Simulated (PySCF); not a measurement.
# Ionisation energy of Cf(72+) by level of theory

Cf(72+) [Ar] 3d8 (3F) → Cf(73+) [Ar] 3d7 (4F), as a difference of total energies. All numbers are calculated (PySCF 2.14, the spin-free X2C one-electron Hamiltonian (Gaussian nucleus), in an uncontracted even-tempered set (17 s from 24 bohr⁻², ratio 2.5; 13 p from 31 bohr⁻², ratio 2.5; 7 d from 31 bohr⁻², ratio 2.5; 4 f from 120 bohr⁻², ratio 2.7; 3 g from 180 bohr⁻², ratio 2.7)). Correlated levels: outer shells: [Ne] frozen; virtual orbitals above 40 to 60 times the deepest correlated orbital energy dropped. The calculations carry no spin-orbit coupling.

| method | ionisation energy (eV) |
| --- | --- |
| UHF | 9198.4 |
| LDA | 9196.5 |
| PBE | 9197.1 |
| PBE0 | 9198.0 |
| r2SCAN | 9200.3 |
| TPSSh | 9195.1 |
| BHandHLYP | 9198.7 |
| MP2 (outer shells) | 9199.9 |
| SCS-MP2 (outer shells) | 9199.8 |

Spin-orbit coupling is strong in these open shells (close to jj coupling). The scalar numbers leave it out and a first-order estimate fails, so it can dominate the gap to the real levels.

Breit and QED terms and the two-electron picture change are absent.

For comparison: 9090 ± 70 eV (theoretical estimate listed by NIST; NIST Atomic Spectra Database, ionization energies).
